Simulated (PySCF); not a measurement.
C3H5Cl2FSi, SMILES C=CC[Si](F)(Cl)Cl. Atoms are numbered in the order given.

```xyz
12

C      2.6533    -1.3488    -0.9476
C      1.5438    -0.7986    -1.4544
C      1.0392     0.5733    -1.1201
Si    -0.3604     0.5249     0.1016
F     -0.9670     2.0087     0.3023
Cl    -1.8844    -0.6758    -0.5650
Cl     0.2766    -0.1316     1.9344
H      3.3017    -0.7995    -0.2558
H      2.9497    -2.3682    -1.2090
H      0.9136    -1.3887    -2.1324
H      1.8325     1.1999    -0.6756
H      0.6645     1.0998    -2.0170
```
Charge 0, spin multiplicity 1.

Coordinates come from a r2SCAN-D4/def2-SVP optimisation. Other conformers were not sampled.

The numbers are results of B3LYP/def2-TZVP (PySCF), not measurements.

ESP charges are fitted to the potential on shells at 1.4 to 2.0 van der Waals radii. Atomic charges (e):

```csv
atom,ESP fit,IAO,meta-Löwdin
C1,-0.49,___,-0.26
C2,-0.07,___,-0.09
C3,-0.34,___,-0.47
Si4,0.32,1.37,1.24
F5,-0.19,-0.53,-0.49
Cl6,-0.08,-0.30,-0.28
Cl7,-0.07,-0.30,-0.27
H8,0.21,0.14,0.11
H9,0.20,0.15,0.12
H10,0.15,___,0.12
H11,0.19,0.17,0.14
H12,0.18,0.17,0.14
```

**Question.** Fill in the missing entries. (The exact figures need the calculation; the answer reports its results.)

**Answer.** 
- C1, IAO: -0.31
- C2, IAO: -0.13
- C3, IAO: -0.58
- H10, IAO: 0.15

Computed Mayer and Wiberg (Löwdin basis) orders of the bonds:
```csv
bond,Mayer,Wiberg
C1–C2,1.92,2.16
C2–C3,0.97,1.27
C3–Si4,0.99,1.10
Si4–F5,1.11,1.70
Si4–Cl6,1.17,1.82
Si4–Cl7,1.19,1.83
C1–H8,0.96,0.89
C1–H9,0.96,0.89
C2–H10,0.95,0.83
C3–H11,0.93,0.82
C3–H12,0.93,0.82
```
